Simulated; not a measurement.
Correlation energies from several functionals, in hartree. Species: Tc2+ [Kr] 4d5; Hs2+ [Rn] 5f14 6d5 7s1; Am2+ [Rn] 5f7. Calculated with a radial shooting solver on a logarithmic mesh with Libxc functionals: non-relativistic Kohn-Sham, PBE, spin-polarised, spherical densities, point nucleus. Every spin shell is full or empty, so the densities are truly spherical. Functionals are evaluated on that one density, not self-consistently.

| functional | Tc2+ | Hs2+ | Am2+ |
|---|---|---|---|
| PW92 | -3.8597 | -11.560 | -9.9571 |
| PZ | -3.8516 | -11.570 | -9.9609 |
| Wigner | -2.0909 | -5.6358 | -4.9735 |
| Chachiyo | -3.8028 | -11.443 | -9.8470 |
| PBEsol | -2.3944 | -7.7721 | -6.6259 |
| LYP | -2.0263 | -5.8891 | -5.1168 |
| PW91 | -2.2844 | -7.4766 | -6.3633 |
| AM05 | -3.5870 | -10.971 | -9.4194 |
| OP (B88) | -1.9608 | -5.8077 | -5.0377 |
| revTPSS | -2.1336 | -7.0273 | -5.9815 |
| SCAN | -2.0985 | -7.0475 | -5.9934 |
| r2SCAN | -2.1135 | -7.0469 | -6.0045 |
| B95 | -2.5503 | -8.7544 | -7.4249 |
| Tao-Mo | -2.0264 | -6.8685 | -5.8263 |

Time and hardware: 3 timed runs behind this took 0.17 to 0.34 s of wall time each, on one thread (processor not recorded).
